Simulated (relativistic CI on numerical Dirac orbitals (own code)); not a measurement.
Calculated levels, Es LVI

These numbers are calculated, not measured: Dirac-Coulomb-Breit CI, KLI orbitals optimised for each configuration, a model potential for QED, unscaled Slater integrals (own radial code, finite nucleus).

Configuration list (outside the closed core [Ar] 3d10): 4s²4p⁶4d⁸, 4s²4p⁶4d⁷4f, 4s²4p⁵4d⁹, 4s²4p⁵4d⁸4f, 4s4p⁶4d⁹, 4s4p⁶4d⁸4f, 4s²4p⁶4d⁷5s, 4s²4p⁶4d⁶4f5s, 4s²4p⁶4d⁷5p, 4s²4p⁵4d⁸5s, 4s²4p⁶4d⁷5f, 4s²4p⁶4d⁶5s5p, 4p⁶4d⁹4f, 4s4p⁶4d⁷4f5s, 4s²4p⁵4d⁸5d, 4s²4p⁶4d⁷6p, 4s4p⁶4d⁸5p, 4s²4p⁵4d⁸5g, 4s²4p⁶4d⁷6f, 4p⁶4d⁹5p, 4s²4p⁵4d⁸6s, 4p⁶4d⁸4f5s, 4s²4p⁶4d⁷7p, 4p⁶4d¹⁰, 4p⁵4d¹⁰4f, 4p⁶4d⁹5s, 4p⁵4d¹⁰5s, 4p⁵4d⁹4f5s. Double excitations out of closed p, d and f shells are left out; levels of such configurations are missing from the list, as are those of other unlisted configurations, and high levels can miss mixing partners. These lack a partner that the ground configuration has and come out too high: 4s²4p⁵4d⁸5d, 4s²4p⁵4d⁸5g, 4s²4p⁵4d⁸6s.

The lowest level is 4s²4p⁶4d⁸ ³F4, with 84 % of that term; Hund's rules for 4s²4p⁶4d⁸ give ³F with J = 4, in agreement.

```
No.  Configuration  Term  J   E (eV)    %  Next component (%)  Lifetime (s)        jj configuration (%)
  1      4s²4p⁶4d⁸    ³F  4    0.000   84               16 ¹G                              4d5/2^4 (99)
  2      4s²4p⁶4d⁸    ¹D  2    5.602   48               43 ³P      2.66e+01               4d5/2^4 (100)
  3      4s²4p⁶4d⁸    ¹S  0   19.232   53               46 ³P      7.31e-02                4d5/2^4 (99)
  4      4s²4p⁶4d⁸    ³F  3   79.552  100                          1.63e-07       4d3/2^3 4d5/2^5 (100)
  5      4s²4p⁶4d⁸    ³P  2   85.564   51               28 ³F      2.85e-07        4d3/2^3 4d5/2^5 (99)
  6      4s²4p⁶4d⁸    ³P  1   88.336  100                          2.33e-07       4d3/2^3 4d5/2^5 (100)
  7      4s²4p⁶4d⁸    ¹G  4   88.532   84               16 ³F      6.08e-07        4d3/2^3 4d5/2^5 (99)
  8      4s²4p⁶4d⁸    ³F  2  163.770   63               31 ¹D      1.07e-07       4d3/2^2 4d5/2^6 (100)
  9      4s²4p⁶4d⁸    ³P  0  179.304   53               47 ¹S      8.87e-08        4d3/2^2 4d5/2^6 (99)
 10    4s²4p⁶4d⁷4f   ³G°  4  311.912   29              15 ⁵F°      2.71e-10          4d5/2^3 4f5/2 (99)
 11    4s²4p⁶4d⁷4f   ⁵G°  5  314.176   26              22 ³G°      9.28e-10          4d5/2^3 4f5/2 (94)
 12    4s²4p⁶4d⁷4f   ³F°  3  315.396   22              18 ⁵D°      1.16e-10          4d5/2^3 4f5/2 (97)
 13    4s²4p⁶4d⁷4f   ³P°  2  316.086   26              24 ⁵P°      5.59e-10          4d5/2^3 4f5/2 (98)
 14    4s²4p⁶4d⁷4f   ³F°  2  317.440   46              23 ³D°      1.78e-10          4d5/2^3 4f5/2 (98)
 15    4s²4p⁶4d⁷4f   ³H°  6  317.635   25              21 ³I°      2.80e-04          4d5/2^3 4f5/2 (97)
 16    4s²4p⁶4d⁷4f   ³I°  7  318.308   33              21 ³K°      4.19e-02          4d5/2^3 4f5/2 (99)
 17    4s²4p⁶4d⁷4f   ³D°  1  319.949   61              12 ⁵D°      1.37e-10          4d5/2^3 4f5/2 (98)
 18    4s²4p⁶4d⁷4f   ³G°  4  321.606   30              21 ¹G°      1.30e-08          4d5/2^3 4f5/2 (96)
 19    4s²4p⁶4d⁷4f   ³F°  3  323.699   30              30 ³G°      5.73e-09          4d5/2^3 4f5/2 (96)
 20    4s²4p⁶4d⁷4f   ³P°  0  326.952   61              31 ⁵D°      5.86e-09          4d5/2^3 4f5/2 (99)
 21    4s²4p⁶4d⁷4f   ³F°  3  331.021   33              17 ³G°      1.03e-09          4d5/2^3 4f5/2 (95)
 22    4s²4p⁶4d⁷4f   ³H°  5  331.729   26              21 ¹H°      4.23e-09          4d5/2^3 4f5/2 (94)
 23    4s²4p⁶4d⁷4f   ³P°  1  333.102   34              29 ³D°      3.67e-10          4d5/2^3 4f5/2 (94)
 24    4s²4p⁶4d⁷4f   ³G°  4  334.475   29              21 ³H°      3.63e-09          4d5/2^3 4f5/2 (94)
 25    4s²4p⁶4d⁷4f   ³D°  2  334.511   31              23 ³F°      6.10e-10          4d5/2^3 4f5/2 (92)
 26    4s²4p⁶4d⁷4f   ³H°  6  337.888   45              30 ⁵G°      3.29e-06          4d5/2^3 4f7/2 (97)
 27    4s²4p⁶4d⁷4f   ⁵I°  8  339.206   53              40 ³K°      1.65e-05         4d5/2^3 4f7/2 (100)
 28    4s²4p⁶4d⁷4f   ³D°  2  341.130   29              21 ¹D°      4.16e-10          4d5/2^3 4f7/2 (90)
 29    4s²4p⁶4d⁷4f   ³D°  3  341.373   29              18 ³F°      1.04e-10          4d5/2^3 4f7/2 (83)
 30    4s²4p⁶4d⁷4f   ³I°  7  341.889   42              41 ⁵H°      1.06e-05          4d5/2^3 4f7/2 (98)
 31      4s²4p⁵4d⁹   ³F°  4  346.365   35  34 4s²4p⁶4d⁷4f ³F°      7.00e-11          4d5/2^3 4f7/2 (62)
 32    4s²4p⁶4d⁷4f   ³G°  5  346.646   50              18 ³H°      5.80e-09          4d5/2^3 4f7/2 (94)
 33      4s²4p⁵4d⁹   ¹D°  2  347.559   19  18 4s²4p⁶4d⁷4f ³D°      9.11e-11          4d5/2^3 4f7/2 (57)
 34    4s²4p⁶4d⁷4f   ³F°  4  352.039   30              20 ¹G°      2.43e-11          4d5/2^3 4f7/2 (82)
 35    4s²4p⁶4d⁷4f   ³H°  6  354.056   51              26 ⁵G°      1.09e-05          4d5/2^3 4f7/2 (99)
 36    4s²4p⁶4d⁷4f   ³F°  4  358.394   34              18 ⁵D°      1.44e-11          4d5/2^3 4f7/2 (92)
 37    4s²4p⁶4d⁷4f   ³P°  1  359.465   30              20 ³D°      6.18e-12          4d5/2^3 4f7/2 (84)
 38    4s²4p⁶4d⁷4f   ³P°  2  359.631   28              22 ³D°      1.50e-10          4d5/2^3 4f7/2 (98)
 39    4s²4p⁶4d⁷4f   ³G°  5  361.895   22              21 ³H°      1.45e-12          4d5/2^3 4f7/2 (72)
 40    4s²4p⁶4d⁷4f   ³G°  5  362.938   43              21 ⁵F°      5.70e-10          4d5/2^3 4f7/2 (98)
 41    4s²4p⁶4d⁷4f   ³D°  3  363.793   37              18 ³F°      1.19e-11          4d5/2^3 4f7/2 (92)
 42      4s²4p⁵4d⁹   ³F°  4  365.731   40  15 4s²4p⁶4d⁷4f ³F°      1.73e-12        4p3/2^3 4d5/2^5 (40)
 43    4s²4p⁶4d⁷4f   ³G°  3  367.278   20              20 ³F°      1.50e-12          4d5/2^3 4f7/2 (66)
 44      4s²4p⁵4d⁹   ³D°  3  369.556   34  16 4s²4p⁶4d⁷4f ³D°      1.89e-12        4p3/2^3 4d5/2^5 (43)
 45    4s²4p⁶4d⁷4f   ³D°  2  370.355   21    18 4s²4p⁵4d⁹ ¹D°      1.59e-12        4p3/2^3 4d5/2^5 (36)
 46    4s²4p⁶4d⁷4f   ³P°  1  372.027   22    19 4s²4p⁵4d⁹ ¹P°      1.89e-12          4d5/2^3 4f7/2 (43)
 47    4s²4p⁶4d⁷4f   ³D°  1  382.287   34    16 4s²4p⁵4d⁹ ¹P°      1.55e-12          4d5/2^3 4f7/2 (38)
 48    4s²4p⁶4d⁷4f   ⁵G°  3  388.278   48              21 ³G°      1.16e-10  4d3/2^3 4d5/2^4 4f5/2 (97)
 49    4s²4p⁶4d⁷4f   ⁵F°  2  391.369   32              18 ³D°      1.19e-10  4d3/2^3 4d5/2^4 4f5/2 (97)
 50    4s²4p⁶4d⁷4f   ⁵G°  4  391.692   38              19 ⁵H°      1.14e-09  4d3/2^3 4d5/2^4 4f5/2 (95)
 51    4s²4p⁶4d⁷4f   ⁵D°  1  393.810   41              21 ³D°      4.76e-11  4d3/2^3 4d5/2^4 4f5/2 (97)
 52    4s²4p⁶4d⁷4f   ⁵D°  0  394.777   66              27 ³P°      1.06e-10  4d3/2^3 4d5/2^4 4f5/2 (98)
 53    4s²4p⁶4d⁷4f   ⁵I°  6  396.341   28              26 ³H°      1.64e-07  4d3/2^3 4d5/2^4 4f5/2 (99)
 54    4s²4p⁶4d⁷4f   ¹D°  2  396.392   20              18 ³F°      4.99e-11  4d3/2^3 4d5/2^4 4f5/2 (97)
 55    4s²4p⁶4d⁷4f   ⁵H°  5  396.523   30              18 ³H°      1.34e-10  4d3/2^3 4d5/2^4 4f5/2 (97)
 56    4s²4p⁶4d⁷4f   ³D°  2  396.702   21              17 ³F°      7.07e-11  4d3/2^3 4d5/2^4 4f5/2 (96)
 57    4s²4p⁶4d⁷4f   ³H°  4  396.754   49              20 ³G°      8.70e-10  4d3/2^3 4d5/2^4 4f5/2 (98)
 58    4s²4p⁶4d⁷4f   ³L°  7  398.313   36              25 ³I°      3.35e-07  4d3/2^3 4d5/2^4 4f5/2 (99)
 59    4s²4p⁶4d⁷4f   ³G°  3  398.349   33              16 ⁵G°      1.01e-10  4d3/2^3 4d5/2^4 4f5/2 (95)
 60    4s²4p⁶4d⁷4f   ³K°  6  399.027   28              27 ³I°      3.18e-07  4d3/2^3 4d5/2^4 4f5/2 (98)
 61    4s²4p⁶4d⁷4f   ³G°  3  399.176   27              26 ³F°      5.40e-11  4d3/2^3 4d5/2^4 4f5/2 (97)
 62    4s²4p⁶4d⁷4f   ³I°  5  399.705   35              30 ³H°      3.65e-11  4d3/2^3 4d5/2^4 4f5/2 (97)
 63    4s²4p⁶4d⁷4f   ³L°  8  399.777   52              41 ¹L°      3.53e-06  4d3/2^3 4d5/2^4 4f5/2 (99)
 64    4s²4p⁶4d⁷4f   ⁵D°  1  399.873   37              15 ⁵P°      6.08e-11  4d3/2^3 4d5/2^4 4f5/2 (97)
 65    4s²4p⁶4d⁷4f   ³D°  3  401.435   22              20 ³G°      1.09e-10  4d3/2^3 4d5/2^4 4f5/2 (95)
 66    4s²4p⁶4d⁷4f   ³H°  4  403.056   27              26 ³F°      7.97e-09  4d3/2^3 4d5/2^4 4f5/2 (95)
 67    4s²4p⁶4d⁷4f   ⁵G°  2  403.582   42              32 ³F°      2.28e-10  4d3/2^3 4d5/2^4 4f5/2 (98)
 68    4s²4p⁶4d⁷4f   ³G°  5  403.755   41              18 ³H°      5.04e-10  4d3/2^3 4d5/2^4 4f5/2 (96)
 69    4s²4p⁶4d⁷4f   ³G°  4  404.984   23              22 ⁵G°      8.06e-11  4d3/2^3 4d5/2^4 4f5/2 (96)
 70    4s²4p⁶4d⁷4f   ¹I°  6  405.012   32              27 ³I°      8.46e-07  4d3/2^3 4d5/2^4 4f5/2 (97)
```

Energies count from the lowest computed level; ° marks odd parity; lifetimes are radiative, by E1, M1, E2, M2, E3 decay to levels of this space only. Filled j subshells are mostly left out of the jj labels.

The mean weight of the leading LS term, summed over parents, in these 70 levels is 39 %, and that of the leading jj configuration (from the same eigenvectors) 90 %, so jj coupling describes them better and the LS labels are nominal.

At this charge energies of transitions that change n are usually good to better than 1 %, and those within a shell (Δn = 0) to a few per cent.

LS names give the leading component of a level, which can be under half, so a name can repeat, a term be missing and a line seem to break the LS rules.

Time and hardware: the calculation behind this took 5.5 s of wall time on one thread of Arm Neoverse V2. The host was shared with other jobs, which can slow a run.
